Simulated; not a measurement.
Consider the formal exchange of groups at the Si–Ga bond: `C[SiH](N)[GaH2]` + `[NH2][GeH3]` → `C[SiH](N)[GeH2][NH2]` + `[GaH3]`.

Gas-phase electronic energies from the program, PBE0-D4/def2-TZVP geometries. CCSD(T)/CBS is the MP2 limit (def2-TZVPP, def2-QZVPP) plus CCSD(T) − MP2 in def2-TZVPP, frozen cores. DFT in def2-TZVPP. For Ga, Ge outer-core shells are correlated without core-valence functions, which leaves a few kJ/mol of doubt a bond. Scalar relativity is left out up to krypton. Each species was taken in one conformer, which may not be the lowest.

`C[SiH](N)[GaH2]`:

Cartesian coordinates in Å:
```
C -1.065 0.046 1.379
Si 0.099 0.479 -0.024
N -0.816 0.553 -1.492
Ga 1.881 -1.116 -0.353
H -0.525 0.011 2.328
H -1.852 0.801 1.472
H -1.543 -0.922 1.215
H 0.743 1.783 0.360
H -0.334 0.495 -2.375
H -1.602 1.181 -1.562
H 2.599 -1.841 0.850
H 2.413 -1.469 -1.798
```

`[NH2][GeH3]`:

```xyz
7

N    -0.157   -0.498    1.038
Ge    0.233    0.375   -0.538
H    -1.060   -0.257    1.423
H    -0.107   -1.506    0.965
H     1.645   -0.065   -0.952
H    -0.744    0.071   -1.699
H     0.189    1.880   -0.237
```

`C[SiH](N)[GeH2][NH2]`:

Cartesian coordinates in Å:
```
C -0.384 0.561 2.192
Si -0.286 -0.615 0.743
N 1.343 -1.075 0.424
Ge -0.897 0.379 -1.343
N 0.661 0.255 -2.356
H 0.209 1.460 2.010
H -1.420 0.860 2.376
H -0.010 0.085 3.103
H -1.210 -1.754 1.044
H 1.589 -1.257 -0.539
H 1.867 -1.654 1.060
H -1.416 1.837 -1.215
H -1.956 -0.406 -2.141
H 0.517 0.452 -3.338
H 1.392 0.870 -2.022
```

`[GaH3]`:

Z-matrix (Å, degrees):
```
Ga
H 1 1.568
H 1 1.568 2 120.0
H 1 1.568 2 120.0 3 -179.9
```

```json
{"level": "r2SCAN-D4", "ΔE (kJ/mol)": "-6.1"}
{"level": "ωB97M-V", "ΔE (kJ/mol)": "-7.9"}
{"level": "HF/def2-TZVPP", "ΔE (kJ/mol)": "0.9"}
{"level": "MP2/def2-TZVPP", "ΔE (kJ/mol)": "-7.3"}
{"level": "MP2/def2-QZVPP", "ΔE (kJ/mol)": "-6.6"}
{"level": "HF/CBS(def2)", "ΔE (kJ/mol)": "1.4"}
{"level": "MP2/CBS(def2)", "ΔE (kJ/mol)": "-6.2"}
{"level": "CCSD/CBS(def2)", "ΔE (kJ/mol)": "-2.8"}
```

**Question.** What does CCSD(T)/CBS give? (An estimate is asked.)

**Answer.** Computed: -4.0 kJ/mol. The listed levels differ from it by -2.1, -3.9, 4.9, -3.3, -2.6, 5.4, -2.2, 1.2 kJ/mol.

Largest T1 diagnostic among the species: 0.013.

In def2-TZVPP, CCSD(T) changes the Hartree–Fock value by −6.0 kJ/mol (the triples alone add −1.2 kJ/mol) and MP2 changes it by −8.3 kJ/mol. The D4 term adds −5.2 kJ/mol with B3LYP and −3.1 kJ/mol with PBE0; it sums over pairs of atoms, weighted by their polarisabilities, and B3LYP, whose exchange is more repulsive, gets the larger term.

B3LYP here is the variant with VWN-RPA as its local correlation; programs differ in this.

CCSD(T)/CBS has its own doubt, a few kJ/mol and more with outer-core shells, so smaller differences from it don't rank the levels.

Wall-clock times of runs on species here (4 to 15 atoms): PBE0-D4/def2-TZVPP single point (4 runs), 0.75 to 4.2 s each on 2 to 4 threads, plus one NVIDIA H100 GPU for one of the runs; B97M-V/def2-TZVPP single point (3 runs), 2.4 to 11 s each on 2 to 4 threads; wB97M-V/def2-TZVPP single point (4 runs), 2.8 to 16 s each on 2 to 4 threads, plus one NVIDIA H100 GPU for one of the runs; CCSD(T)/def2-TZVPP single point (4 runs), 2.8 s to 3.9 min each on 2 to 4 threads, plus one NVIDIA H100 GPU for one of the runs; CCSD(T)/def2-QZVPP single point, 29 s on 2 threads; PBE0-D4/def2-TZVP vibrational analysis (3 runs), 14 s to 2.8 min each on 2 to 4 threads. They ran on AMD EPYC 7R13 or Arm Neoverse V1 (where recorded). Some hosts and some GPUs were shared, so the times are rough. The program was a development build.
